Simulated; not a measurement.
Relaxation path of C2H10OSi2 (intended: SMILES COC[SiH2][SiH3]) (torsions set: C1-O2-C3-Si4 = 60 deg, O2-C3-Si4-Si5 = 120 deg, H6-C1-O2-C3 = 180 deg). Calculation: PBE0/def2-TZVP, restricted.

SMILES: COC[SiH2][SiH3]
```xyz
15

C      2.0799     0.5898     0.9902
O      0.8383     1.2351     1.1585
C      0.1099     1.1605    -0.0462
Si    -0.1595    -0.6356    -0.4762
Si    -2.3508    -1.0557    -0.5721
H      2.6847     0.6284     1.9236
H      1.9445    -0.4635     0.6574
H      2.6494     1.1202     0.1997
H      0.6734     1.6276    -0.8844
H     -0.8911     1.6360     0.0574
H      0.4592    -1.4847     0.5524
H      0.4498    -0.9220    -1.7832
H     -2.9645    -0.2027    -1.6005
H     -2.9586    -0.7628     0.7344
H     -2.5644    -2.4704    -0.9109
```
Charge 0, spin multiplicity 1.

Energy above the end point at the optimiser's evaluations (trial steps that it rejected included):

```
evaluation | kcal/mol
        1 | ############################## 10.78
        3 | ##### 1.71
        4 | #### 1.39
        6 | ### 1.01
        7 | ### 0.91
        9 | ## 0.55
       10 | # 0.33
       12 | # 0.24
       14 |  0.09
       15 |  0.07
       17 |  0.04
       18 |  0.04
       20 |  0.02
       22 |  0.01
       23 |  0.01
       25 |  0.00
       26 |  0.00
       28 |  0.00
       29 |  0.00
       31 |  0.00
```

Distances along the way (Å):

| evaluation | Si4–Si5 | C3–Si4 | C1–H6 |
|---|---|---|---|
| 1 | 2.23 | 1.87 | 1.11 |
| 7 | 2.35 | 1.92 | 1.10 |
| 13 | 2.34 | 1.91 | 1.09 |
| 19 | 2.34 | 1.91 | 1.09 |
| 25 | 2.34 | 1.91 | 1.09 |
| 31 | 2.34 | 1.91 | 1.09 |

Outcome: the intended bonds are there; minimum (C1). Another start of this set ends 1.74 kcal/mol lower at this level (same bonds; that end against this one: another conformation, O–C–Si–Si torsions 52° against 177°; C1).
